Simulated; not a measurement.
Values are calculated unless marked as measured or tabulated.
Ionisation ladder of copper, from Cu to Cu3+. Each ion is in the ground configuration listed by NIST, and IE = E(next ion) - E(this ion). Code: a radial shooting solver on a logarithmic mesh with Libxc functionals. Model: Dirac Kohn-Sham, PBEsol, spin-unpolarised, spherical densities, finite nucleus; open shells are shared between the two j in proportion to 2j + 1; Fermi nuclear charge, rms radius 3.8823 fm.

| species | configuration | E (hartree) | IE, Delta-SCF (eV) | -e(HOMO) (eV) | HOMO | <r> HOMO (bohr) | IE, NIST (eV) | kind | error (eV) |
|---|---|---|---|---|---|---|---|---|---|
| Cu | [Ar] 3d10 4s1 | -1653.53552 | 8.104 | 4.609 | 4s1/2 | 2.92 | 7.726 | exp. | +0.378 |
| Cu+ | [Ar] 3d10 | -1653.23769 | 21.314 | 13.534 | 3d5/2 | 1.02 | 20.292 | exp. | +1.022 |
| Cu2+ | [Ar] 3d9 | -1652.45441 | 38.992 | 29.483 | 3d5/2 | 0.924 | 36.84 | exp. | +2.151 |
| Cu3+ | [Ar] 3d8 | -1651.02146 | 59.673 | 48.745 | 3d5/2 | 0.857 | 57.38 | semi-emp. | +2.293 |

Reference values: NIST Atomic Spectra Database (exp. = measured, semi-emp. = semi-empirical, theory = theoretical value adopted there). The ionisation energy per charge of the ion left behind rises most, in proportion, at Cu+ ([Ar] 3d10), from 8.104 to 10.657 eV. Against the entries that are not theoretical the mean signed error is +4.9 % and the largest +5.8 %. Spin polarisation and multiplet splitting are left out, so open shells lie too high by an amount that depends on their filling.

Beside tabulated values, note that spin-unpolarised runs miss the spin-polarisation part of the exchange energy of open shells.

Run times: 5 timed runs behind this needed 0.07 to 2.7 s of wall time each (median 0.08 s), on one thread (processor not recorded).
